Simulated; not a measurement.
No, 102 electrons, occupied as [Rn] 5f14 7s1.75 7p0.25 (fractional occupations, a model configuration). Calculated with a radial shooting solver on a logarithmic mesh with Libxc functionals: Dirac Kohn-Sham, AM05, spin-unpolarised, spherical densities, finite nucleus; open shells fill j = l - 1/2 first; Fermi nuclear charge, rms radius 5.9 fm (estimated from 0.836 A^(1/3) + 0.57 fm).

X-ray form factor f0, the Fourier transform of the density (f0(0) = 102):

| sin(theta)/lambda (1/angstrom) | f0 (electrons) |
|---|---|
| 0.05 | 100.490 |
| 0.1 | 96.907 |
| 0.15 | 92.464 |
| 0.2 | 87.673 |
| 0.25 | 82.771 |
| 0.3 | 77.958 |
| 0.4 | 69.173 |
| 0.5 | 61.843 |
| 0.6 | 55.847 |
| 0.8 | 46.744 |
| 1 | 40.133 |
| 1.25 | 33.884 |
| 1.5 | 28.865 |
| 2 | 21.145 |

The run behind this needed 0.32 s (wall time) on one thread (processor not recorded).
